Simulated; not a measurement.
Consider the formal exchange of groups at the Si–Ge bond: `C[CH2][GeH]([SiH3])[Cl]` + `BOC[SiH3]` → `[SiH3]BOC[SiH3]` + `C[CH2][GeH2][Cl]`.

Calculated with an electronic-structure code (gas phase, PBE0-D4/def2-TZVP geometries, no zero-point term in ΔE). CBS: MP2 limit from def2 TZ/QZ plus the TZ coupled-cluster correction, frozen cores. DFT in def2-TZVPP. B3LYP here is the variant with VWN-RPA as its local correlation; programs differ in this. For Ge outer-core shells are correlated without core-valence functions, which leaves a few kJ/mol of doubt a bond. Scalar relativity is left out up to krypton. One conformer a species, not always the lowest.

`C[CH2][GeH]([SiH3])[Cl]`:

```xyz
14

C     1.109   -1.328   -0.794
C     0.176   -1.383    0.405
Ge   -1.123    0.080    0.447
Si   -0.179    2.267    0.329
Cl   -2.325   -0.119   -1.361
H     1.797   -2.178   -0.796
H     1.714   -0.418   -0.794
H     0.550   -1.351   -1.731
H     0.733   -1.343    1.347
H    -0.399   -2.313    0.416
H    -2.115   -0.085    1.614
H     0.675    2.512    1.524
H    -1.266    3.278    0.288
H     0.655    2.381   -0.894
```

`BOC[SiH3]`:

Z-matrix (Å, degrees):
```
C
O 1 1.424
Si 1 1.893 2 110.3
H 1 1.094 2 107.9 3 120.2
H 1 1.097 2 110.5 3 -122.4
B 2 1.340 1 122.3 3 113.9
H 3 1.484 1 110.2 2 58.9
H 3 1.486 1 109.3 2 -61.6
H 3 1.488 1 108.5 2 178.9
H 6 1.196 2 116.8 1 -179.0
H 6 1.203 2 120.2 1 1.1
```

`[SiH3]BOC[SiH3]`:

Z-matrix (Å, degrees):
```
Si
B 1 2.024
H 1 1.488 2 113.3
H 1 1.491 2 110.0 3 -121.5
H 1 1.492 2 109.7 3 121.2
O 2 1.339 1 119.3 3 -3.2
H 2 1.209 1 121.4 3 177.0
C 6 1.426 2 123.9 1 -179.7
Si 8 1.900 6 118.8 2 -2.3
H 8 1.095 6 107.4 2 121.2
H 8 1.095 6 107.2 2 -125.3
H 9 1.484 8 112.4 6 -61.2
H 9 1.489 8 103.5 6 -178.6
H 9 1.484 8 112.8 6 64.0
```

`C[CH2][GeH2][Cl]`:

```xyz
11

C    -0.551    1.201   -0.573
C    -0.073    0.428    0.648
Ge    0.705   -1.302    0.204
Cl   -0.835   -2.465   -0.784
H     0.272    1.414   -1.260
H    -0.994    2.157   -0.284
H    -1.306    0.639   -1.126
H     0.688    0.989    1.200
H    -0.895    0.242    1.344
H     1.858   -1.189   -0.807
H     1.130   -2.114    1.437
```

```tsv
level	ΔE (kJ/mol)
PBE0-D4	41.7
B3LYP-D4	46.1
ωB97M-V	42.8
B2PLYP	44.3
PBE	38.2
r2SCAN	40.7
SCS-MP2/def2-QZVPP	46.4
MP2/CBS(def2)	49.4
```

Q: What does CCSD(T)/CBS give? (Best estimate.)

A: Computed: +43.9 kJ/mol. The listed levels differ from it by -2.2, 2.2, -1.1, 0.4, -5.7, -3.2, 2.5, 5.5 kJ/mol.

Largest T1 diagnostic among the species: 0.015.

The D4 term adds +3.4 kJ/mol with B3LYP and +2.2 kJ/mol with PBE0; it sums over pairs of atoms, weighted by their polarisabilities, and B3LYP, whose exchange is more repulsive, gets the larger term.

CCSD(T)/CBS has its own doubt, a few kJ/mol and more with outer-core shells, so smaller differences from it don't rank the levels.

Wall times of runs on species here (11 to 14 atoms): PBE0-D4/def2-TZVPP single point (4 runs), 2.9 to 14 s each on 2 to 4 threads; B3LYP-D4/def2-TZVPP single point (4 runs), 4.4 to 17 s each on 2 to 4 threads; wB97M-V/def2-TZVPP single point (4 runs), 11 to 36 s each on 2 to 4 threads; PBE0-D4/def2-TZVP relaxation (4 runs), 18 to 38 s each on 2 to 4 threads, plus one NVIDIA H100 GPU for one of the runs; PBE0-D4/def2-TZVP vibrational analysis (2 runs), 2.3 to 2.8 min each on 2 to 4 threads; CCSD(T)/def2-TZVPP single point (4 runs), 4.5 s to 18 min each on 2 to 4 threads, plus one NVIDIA H100 GPU for one of the runs. The processor was Arm Neoverse V1 (where recorded). Some hosts and some GPUs were shared, and the program was a development build.
